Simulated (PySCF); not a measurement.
Cartesian coordinates in Å; atom numbers follow the order of the lines, from 1:
```xyz
20

C    -3.437    0.391   -0.141
N    -2.013    0.383   -0.359
C    -1.260   -0.261    0.689
C     0.227   -0.193    0.455
C     0.797    0.918   -0.176
C     2.175    0.998   -0.364
C     3.006   -0.030    0.080
C     2.447   -1.143    0.707
C     1.067   -1.224    0.888
H    -3.673    0.980    0.761
H    -3.890   -0.615    0.000
H    -3.945    0.876   -0.988
H    -1.787   -0.046   -1.254
H    -1.496    0.258    1.638
H    -1.552   -1.323    0.857
H     0.134    1.713   -0.524
H     2.605    1.873   -0.860
H     4.087    0.032   -0.068
H     3.089   -1.957    1.052
H     0.633   -2.104    1.372
```

PySCF 2.14.0 with density-fitted response routines calculation with σ from GIAO-KT2/pcSseg-1 and PBE0-D3(BJ)/def2-SVP structure; no solvent, no relativistic terms, a single conformation, one averaged value for each set of equivalent atoms.

Q: List the cross peaks expected in HSQC, COSY and HMBC spectra.

A: 

HSQC (one-bond C–H):
```csv
δH,δC
7.42 (H16/H20),122.2 (C5/C9)
7.10 (H17/H19),123.1 (C6/C8)
7.03 (H18),122.3 (C7)
3.73 (H14/H15),60.7 (C3)
2.72 (H10/H11/H12),39.2 (C1)
```

COSY cross peaks (H two or three bonds apart, from the bond graph; peaks can be absent where the dihedral angle is near 90°):
```csv
δH,δH
7.42 (H16/H20),7.10 (H17/H19)
7.10 (H17/H19),7.03 (H18)
```

HMBC (two and three bonds, from the bond graph):
```csv
δH,δC
7.42 (H16/H20),"136.4 (C4), 123.1 (C6/C8), 122.3 (C7), 122.2 (C5/C9), 60.7 (C3)"
7.10 (H17/H19),"136.4 (C4), 123.1 (C6/C8), 122.3 (C7), 122.2 (C5/C9)"
7.03 (H18),"123.1 (C6/C8), 122.2 (C5/C9)"
3.73 (H14/H15),"136.4 (C4), 122.2 (C5/C9), 39.2 (C1)"
2.72 (H10/H11/H12),60.7 (C3)
```

Shifts are taken against calculated references (same method and geometry level): $^{1}$H (σref 31.18), $^{13}$C (σref 183.22) vs TMS.

Short H···H contacts in this conformer between protons four or more bonds apart (candidates for NOE cross peaks, intensity ∝ r⁻⁶): H15···H20 2.38 Å, H10···H14 2.46 Å.

Exchangeable OH/NH protons stand at their gas-phase positions; hydrogen bonding in a real sample shifts them, mostly to higher δ. Shifts are as computed. Against solution values, carbons near 30 ppm lie about +2 ppm off and those near 130 ppm about -5 ppm. Of 1211 compounds with measured shifts, 218 miss one by over three times the rms of a fit or turn the order of signals round; such compounds aren't used in these exercises.

Time and hardware: the KT2/pcSseg-1 NMR shielding run behind this (20 atoms in its input) took 53 s (wall time) on one thread (processor not recorded).
